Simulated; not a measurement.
Reactions of FH7Si3 (`F[SiH]([SiH3])[SiH3]`).

Isolated molecules relaxed with PBE0-D4/def2-TZVP; ΔE leaves out vibrations. CBS: MP2 limit from def2 TZ/QZ plus the TZ coupled-cluster correction, frozen cores. This one scheme is used for every species. DFT in def2-TZVPP. def2 core potentials past Kr. For Ge, In outer-core shells are correlated without core-valence functions, which leaves a few kJ/mol of doubt a bond. Scalar relativity is left out up to krypton. Each species was taken in one conformer, which may not be the lowest.

```tsv
reaction	B2PLYP (kJ/mol)	CCSD(T)/CBS(def2) (kJ/mol)
`F[SiH]([SiH3])[SiH3]` + `[OH][GeH]([F])[SH]` → `[OH][GeH]([F])[S][SiH3]` + `F[SiH2][SiH3]`	-62	-64
`F[SiH]([SiH3])[SiH3]` + H₂O → `O[SiH](F)[SiH3]` + SiH₄	-120	-109
`F[SiH]([SiH3])[SiH3]` + `OB(Cl)CF` → `FCB(Cl)O[SiH3]` + `F[SiH2][SiH3]`	-105	-101
`F[SiH]([SiH3])[SiH3]` + `C[CH2][GeH3]` → `C[CH2][GeH2][SiH3]` + `F[SiH2][SiH3]`	-18	-19
`F[SiH]([SiH3])[SiH3]` + `CO[SiH](O)Cl` → `CO[SiH](Cl)O[SiH3]` + `F[SiH2][SiH3]`	-109	-105
`F[SiH]([SiH3])[SiH3]` + H–F → `F[SiH](F)[SiH3]` + SiH₄	-160	-148
`F[SiH]([SiH3])[SiH3]` + CH₃OH → `CO[SiH](F)[SiH3]` + SiH₄	-122	-115
`F[SiH]([SiH3])[SiH3]` + `[OH][In]([F])[SH]` → `[F][In]([SH])[O][SiH3]` + `F[SiH2][SiH3]`	-105	-101
`F[SiH]([SiH3])[SiH3]` + `OC(F)F` → `FC(F)O[SiH3]` + `F[SiH2][SiH3]`	-86	-81
`F[SiH]([SiH3])[SiH3]` + NH₃ → `N[SiH]([SiH3])[SiH3]` + H–F	85	77
```

Largest T1 diagnostic: 0.016, for `[OH][In]([F])[SH]`.

Wall times of runs on species here (2 to 14 atoms): PBE0-D4/def2-TZVPP single point (23 runs), 0.15 to 11 s each on 2 to 4 threads, plus one NVIDIA H100 GPU for 2 of the runs; PBE0-D4/def2-TZVP vibrational analysis (17 runs), 0.8 s to 5 min each on 2 to 4 threads. They ran on various AMD EPYC, Arm Neoverse and Intel Xeon processors (where recorded). Some hosts and some GPUs were shared, and the program was a development build.
